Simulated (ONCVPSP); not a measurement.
# Pseudopotential generation for Mo (Z = 42): ONCV, PBE, scalar-relativistic.

* Element: molybdenum (Mo)
* Generator: ONCVPSP 4.0.1
* Type: optimised norm-conserving Vanderbilt (ONCV)
* Functional: PBE
* Relativity: scalar-relativistic
* Frozen core: [Ar] 3d10
* Valence charge: 14
* Reference configuration: 4s2 4p6 4d5 (charge +1)
* Partial waves: 4s: rc 1.75 bohr, ncon 4, nbas 8, qcut 5.9 1/bohr, 2 projectors, debl 1.4 Ha; 4p: rc 1.55 bohr, ncon 3, nbas 6, qcut 9.5 1/bohr, 3 projectors, debl 3.3 Ha; 4d: rc 1.95 bohr, ncon 4, nbas 8, qcut 8.5 1/bohr, 2 projectors, debl 3.1 Ha
* Local potential: polynomial inside 1.25 bohr (lpopt 5, dvloc0 0 Ha)
* Core correction: Teter function, fcfact 4, rcfact 1.4

In the s channel the program set the typed energies aside and used -2.613, 0.250 Ha.

(1) Estimate the cutoffs (Ha) at which the residual kinetic energy of the hardest occupied pseudo-wave falls to 1 and 0.1 mHa per electron.

(2) What does a ghost test show?

(3) Which valence shell sets the plane-wave cutoff?

(4) Tests: 4s2 4p6 4d5 5s1; 4s2 4p6 4d4; 4s2 4p6 4d3; 4s1 4p6 4d5 5s1. Which has the largest error in its energy relative to the reference configuration, and how large is it?

Results:

(1) 28 Ha and 34 Ha.

(2) No bound ghost flagged; GHOST(+) flagged for s at 145.6 eV.

(3) 4p: 28 Ha for 1 mHa per electron, against 20 Ha for 4d.

(4) 4s1 4p6 4d5 5s1, with -224 meV (all-electron minus pseudo) on +63.31 eV.

Run time: the ONCVPSP run behind this took 4 s of wall time on one thread (processor not recorded).
